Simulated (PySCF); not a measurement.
## Rf⁹²⁺: ionisation energy

Rf⁹²⁺ [Ne] 3s2 (1S) → Rf⁹³⁺ [Ne] 3s1 (2S), as a difference of total energies. Calculation: PySCF 2.14, in an even-tempered Gaussian basis (16 s from 39 bohr⁻², ratio 2.5; 13 p from 51 bohr⁻², ratio 2.5; 4 d from 180 bohr⁻², ratio 2.7; 4 f from 270 bohr⁻², ratio 2.7); scalar relativity by spin-free X2C-1e. Correlated levels: outer shells: 1s2 frozen; virtual orbitals above 40 to 60 times the deepest correlated orbital energy dropped. The calculations carry no spin-orbit coupling.

```csv
method,ionisation energy (eV)
UHF,16479.1
LDA,16485.1
PBE,16495.9
PBE0,16492.0
r2SCAN,16479.4
BP86,16495.4
B3LYP,16491.7
MP2 (outer shells),16482.0
SCS-MP2 (outer shells),16482.2
```

Q: How much does correlation contribute at MP2 (outer shells)?

A: 16482.0 − (16479.1) = 2.9 eV, measured against UHF.

Breit and QED terms and the two-electron picture change are absent.

For comparison: 16400 ± 400 eV (theoretical estimate listed by NIST; NIST Atomic Spectra Database, ionization energies).
